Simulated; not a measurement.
The numbers below are computed, except where a source is named.
Removal energies from the lawrencium ion Lr10+, [Hg] 5f13, by Delta-SCF beside the eigenvalue of the level emptied. Level of theory: non-relativistic Kohn-Sham, PBE, spin-polarised, spherical densities, point nucleus (a radial shooting solver on a logarithmic mesh with Libxc functionals). Open shells are filled with parallel spins first.

removed from                   final configuration  Delta-SCF (eV)  -eigenvalue (eV)
5f                                       [Hg] 5f12          178.38            166.80
6s                         [Xe] 4f14 5d10 5f13 6s1          185.37            177.18
5d                          [Xe] 4f14 5d9 5f13 6s2          322.45            309.44
5p            [Kr] 4d10 4f14 5s2 5p5 5d10 5f13 6s2          439.55            425.99

Cost: 5 timed runs behind this took 0.18 to 0.19 s of wall time each (median 0.19 s), on one thread (processor not recorded).
